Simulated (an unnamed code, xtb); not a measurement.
## Ligand exchange: C3H9N + GeH(SH) → C3H8S + GeH(NH2)

Species: C3H9N (propylamine) `CCCN`, singlet; GeH(SH), singlet; C3H8S `CCCS`, singlet; GeH(NH2), singlet. The partners trade NH2 for SH: C–NH2 and Ge–SH bonds give way to C–SH and Ge–NH2.

Shapes, held fixed at every level: PBE0-D4/def2-TZVP. Flexible molecules stand in one conformer, not always the lowest. Programs: unnamed code, xtb 6.7.1. Electronic energies: no zero-point or thermal term.

```
               level                    kind  ΔE (kJ/mol)  less CCSD(T)/def2-TZVPP
            GFN2-xTB          semi-empirical        +43.1                    +41.3
       HF/def2-TZVPP            Hartree–Fock        +10.7                     +8.9
   PBE-D4/def2-TZVPP                     GGA         +9.7                     +7.9
r2SCAN-D4/def2-TZVPP                meta-GGA         +6.4                     +4.6
  PBE0-D4/def2-TZVPP           global hybrid         +9.9                     +8.1
  wB97M-V/def2-TZVPP  range-separated hybrid         +3.0                     +1.2
  wB97X-V/def2-TZVPP  range-separated hybrid         +1.8                      0.0
     CCSD/def2-TZVPP   coupled cluster or CI         +2.9                     +1.1
  CCSD(T)/def2-TZVPP   coupled cluster or CI         +1.8                      0.0
```

The highest level, CCSD(T)/def2-TZVPP, gives ΔE = +1.8 kJ/mol; the levels span +1.8 to +43.1. That is about zero within the method's error. The column of differences is taken from that level and isn't an error. No measured value is set beside it here. Relativity is left out for Ge unless named. Correlated rows may include outer-core shells of Ge, which these sets cover unevenly.

Time and hardware: 32 timed runs behind this (inputs of 4 to 13 atoms), on 1 to 4 threads of various Arm Neoverse and Intel Xeon processors (where recorded). Among them: CCSD(T)/def2-TZVPP single point in the unnamed code (4 runs), 6 s to 1.9 min each on 2 to 4 threads. Some hosts were shared with other jobs. The unnamed code was a development build.
